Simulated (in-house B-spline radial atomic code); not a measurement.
Successive ionisation energies of flerovium; each step leads to the configuration of the next row (after the last: [Ar] 3d10). Dirac energy differences include first-order Breit, QED and recoil terms. NIST's values go from ground level to ground level; the uncertainty of those that are theory runs from under 0.1 % in few-electron ions to several per cent in heavy many-electron ones. Computed with a B-spline radial code for spherical atoms: Dirac-Hartree-Fock, average of the configuration, finite nuclei.

For ions that NIST doesn't list, the configuration is carried over from the isoelectronic series.

```
  ion      configuration  ionisation energy (eV)  highest orbital  largest mean radius (bohr)
Fl74+           [Kr] 4d4                  5779.1            4d5/2                     0.23624
Fl75+           [Kr] 4d3                  5881.1            4d5/2                     0.23546
Fl76+           [Kr] 4d2                  5983.8            4d5/2                     0.23469
Fl77+           [Kr] 4d1                  6087.1            4d5/2                     0.23393
Fl78+  [Ar] 3d10 4s2 4p6                       ?                ?                           ?
Fl79+  [Ar] 3d10 4s2 4p5                  7062.8            4p3/2                     0.23225
Fl80+  [Ar] 3d10 4s2 4p4                  7167.6            4p3/2                     0.23145
Fl81+  [Ar] 3d10 4s2 4p3                  7272.8            4p3/2                     0.23067
Fl82+  [Ar] 3d10 4s2 4p2                       ?                ?                           ?
Fl83+  [Ar] 3d10 4s2 4p1                       ?                ?                           ?
Fl84+      [Ar] 3d10 4s2                  8509.6            4s1/2                     0.20296
Fl85+      [Ar] 3d10 4s1                  8629.0            4s1/2                     0.20231
```

(1) Fill in the row of Fl78+.

(2) Fill in the row of Fl82+.

(3) Fill in the row of Fl83+.

Answers

(1) ionisation energy (eV): 6958.6; highest orbital: 4p3/2; largest mean radius (bohr): 0.23317.

(2) ionisation energy (eV): 7378.5; highest orbital: 4p3/2; largest mean radius (bohr): 0.22989.

(3) ionisation energy (eV): 7484.8; highest orbital: 4p3/2; largest mean radius (bohr): 0.22912.

Run times: 13 timed runs behind this took 0.28 to 1.2 s of wall time each (median 0.7 s), on one thread (processor not recorded).
